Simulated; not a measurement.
Family: paddlewheels M2(formate)4. All species are isolated molecules in the gas phase. Each species was relaxed from one start; no search for lower structures was made at this level. Multiplicities of some members were assumed. In the def2 sets, heavy atoms carry core potentials.

The HOMO–LUMO gap from two functionals at the same geometries (r2SCAN-D4/def2-SVP), both: PBE-D3(BJ)/def2-TZVP and B3LYP-D3(BJ)/def2-TZVP. B3LYP has the VWN-RPA correlation part, as in Gaussian.

| species | B3LYP-D3(BJ)/def2-TZVP (eV) |
|---|---|
| WW, multiplicity 1 (W2(HCO2)4) | 3.73 |
| MoW, multiplicity 1 | 3.60 |
| RhRh, multiplicity 1 (Rh2(HCO2)4) | 3.03 |
| ZnZn, multiplicity 1 (Zn2(HCO2)4) | 7.44 |

**Question.** What does PBE-D3(BJ)/def2-TZVP give for each?

**Answer.** 
- WW, multiplicity 1 (W2(HCO2)4): 2.64
- MoW, multiplicity 1: 2.48
- RhRh, multiplicity 1 (Rh2(HCO2)4): 1.01
- ZnZn, multiplicity 1 (Zn2(HCO2)4): 5.23
Over these rows, drawn at random from the members with no instability flagged (it was tested for open shells, ions and some series alone), PBE minus B3LYP-D3(BJ): mean -1.61 eV, from -2.20 eV to -1.09 eV.
